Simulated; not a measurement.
The numbers below are computed, except where a source is named.
Tc2+, configuration [Ar] 3d10 4s2 4p5 4d5 5s1 (not the ground configuration). Code: a radial shooting solver on a logarithmic mesh with Libxc functionals. Model: Dirac Kohn-Sham, LDA (Slater exchange, Perdew-Zunger correlation), spin-unpolarised, spherical densities, point nucleus; open shells fill j = l - 1/2 first.

Radial electron density D(r) = 4 pi r^2 rho(r):

| r (bohr) | D(r) (e/bohr) |
|---|---|
| 0.005684 | 16.41 |
| 0.006564 | 20.00 |
| 0.007581 | 24.10 |
| 0.008755 | 28.66 |
| 0.01011 | 33.55 |
| 0.01177 | 38.89 |
| 0.01359 | 43.81 |
| 0.0157 | 48.25 |
| 0.01813 | 51.82 |
| 0.02094 | 54.13 |
| 0.02418 | 54.93 |
| 0.02793 | 54.17 |
| 0.03225 | 52.13 |
| 0.03725 | 49.50 |
| 0.04302 | 47.28 |
| 0.04968 | 46.58 |
| 0.05738 | 48.26 |
| 0.06627 | 52.48 |
| 0.07653 | 58.38 |
| 0.08838 | 64.12 |
| 0.1021 | 67.38 |
| 0.1179 | 66.41 |
| 0.1361 | 61.02 |
| 0.1572 | 53.10 |
| 0.1816 | 46.03 |
| 0.2097 | 42.94 |
| 0.2422 | 44.72 |
| 0.2797 | 49.14 |
| 0.323 | 52.01 |
| 0.373 | 49.75 |
| 0.4308 | 41.78 |
| 0.4975 | 30.74 |
| 0.5746 | 20.69 |
| 0.6636 | 14.47 |
| 0.7664 | 12.29 |
| 0.8851 | 12.27 |
| 1.022 | 12.17 |
| 1.19 | 10.76 |
| 1.374 | 8.425 |
| 1.587 | 5.926 |
| 1.833 | 3.879 |
| 2.117 | 2.455 |
| 2.445 | 1.527 |
| 2.823 | 0.9167 |
| 3.261 | 0.5065 |
| 3.766 | 0.2444 |
| 4.349 | 0.09814 |
| 5.022 | 0.03143 |
| 5.8 | 0.007713 |
| 6.699 | 0.001392 |
| 7.736 | 0.0001768 |

D(r) has 4 maxima, at r = 0.0242, 0.106, 0.328, 0.944 bohr, and minima at 0.0485, 0.213, 0.817 bohr, inside which lie 2.05, 11.14, 29.46 electrons.

The run behind this needed 0.14 s on one thread of Arm Neoverse V2. The host was shared with other jobs, which can slow a run.
